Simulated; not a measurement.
Values are calculated unless marked as measured or tabulated.
Es XIII, configuration [Hg] 5f5 6p2. Level of theory: Dirac Kohn-Sham, BLYP, spin-unpolarised, spherical densities, finite nucleus; open shells fill j = l - 1/2 first; Fermi nuclear charge, rms radius 5.85 fm (estimated from 0.836 A^(1/3) + 0.57 fm) (a radial shooting solver on a logarithmic mesh with Libxc functionals).

Unscreened Slater integrals over Kohn-Sham orbitals (eV). Large and small components are both included. Empty in this configuration: 5f7/2.

\begin{tabular}{lr}
integral & value \\ \hline
F0(5f5/2,5f5/2) & 27.207 \\
F2(5f5/2,5f5/2) & 14.071 \\
F4(5f5/2,5f5/2) & 9.4248 \\
F0(5f5/2,6p1/2) & 22.480 \\
G2(5f5/2,6p1/2) & 6.3613 \\
F0(5f5/2,6s1/2) & 23.402 \\
G3(5f5/2,6s1/2) & 6.4005 \\
F0(5f5/2,5d5/2) & 29.541 \\
F2(5f5/2,5d5/2) & 15.074 \\
F4(5f5/2,5d5/2) & 10.079 \\
G1(5f5/2,5d5/2) & 18.627 \\
G3(5f5/2,5d5/2) & 11.726 \\
G5(5f5/2,5d5/2) & 8.4527 \\
F0(5f5/2,5f7/2) & 27.005 \\
F2(5f5/2,5f7/2) & 13.972 \\
F4(5f5/2,5f7/2) & 9.3581 \\
G2(5f5/2,5f7/2) & 13.946 \\
G4(5f5/2,5f7/2) & 9.3435 \\
G6(5f5/2,5f7/2) & 6.9544 \\
F0(6p1/2,6p1/2) & 20.140 \\
F0(6p1/2,6s1/2) & 20.708 \\
G1(6p1/2,6s1/2) & 14.433 \\
F0(6p1/2,5d5/2) & 23.557 \\
G3(6p1/2,5d5/2) & 3.3914 \\
F0(6p1/2,5f7/2) & 22.385 \\
G4(6p1/2,5f7/2) & 5.0586 \\
F0(6s1/2,6s1/2) & 21.348 \\
F0(6s1/2,5d5/2) & 24.640 \\
G2(6s1/2,5d5/2) & 4.5651 \\
F0(6s1/2,5f7/2) & 23.293 \\
G3(6s1/2,5f7/2) & 6.5614 \\
F0(5d5/2,5d5/2) & 32.696 \\
F2(5d5/2,5d5/2) & 17.346 \\
F4(5d5/2,5d5/2) & 11.889 \\
F0(5d5/2,5f7/2) & 29.273 \\
F2(5d5/2,5f7/2) & 14.877 \\
F4(5d5/2,5f7/2) & 9.9245 \\
G1(5d5/2,5f7/2) & 18.328 \\
G3(5d5/2,5f7/2) & 11.527 \\
G5(5d5/2,5f7/2) & 8.3084 \\
F0(5f7/2,5f7/2) & 26.809 \\
F2(5f7/2,5f7/2) & 13.881 \\
F4(5f7/2,5f7/2) & 9.2996 \\
F6(5f7/2,5f7/2) & 6.9219 \\
\end{tabular}

Time and hardware: the calculation behind this took 0.17 s on one thread (processor not recorded).
